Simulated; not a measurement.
Coulomb parameter of the 5f shell of the mendelevium ion Md2+ in the model configuration [Rn] 5f12 7s1, as a second difference U = [E(n + 0.25) + E(n - 0.25) - 2 E(n)] / (0.25)^2 with all orbitals relaxed. "Bare": the charge of the atom changes with n. "Screened": the 7s shell takes up the change at fixed total charge, which measures U(5f,5f) + U(7s,7s) - 2 U(5f,7s). Calculated with a radial shooting solver on a logarithmic mesh with Libxc functionals: scalar-relativistic Kohn-Sham, PBE, spin-unpolarised, spherical densities, point nucleus.

case                  configuration  E - E(n) (eV)
start                 [Rn] 5f12 7s1          0.000
bare +0.25         [Rn] 5f12.25 7s1         -6.214
bare -0.25         [Rn] 5f11.75 7s1          7.172
screened +0.25  [Rn] 5f12.25 7s0.75         -2.086
screened -0.25  [Rn] 5f11.75 7s1.25          2.389

U(bare) = 15.336 eV, U(screened by 7s) = 4.844 eV, against the Slater integral F0(5f,5f) = 23.925 eV with frozen orbitals.

Run times: 5 timed runs behind this needed 0.26 to 0.27 s of wall time each (median 0.27 s), on one thread (processor not recorded).
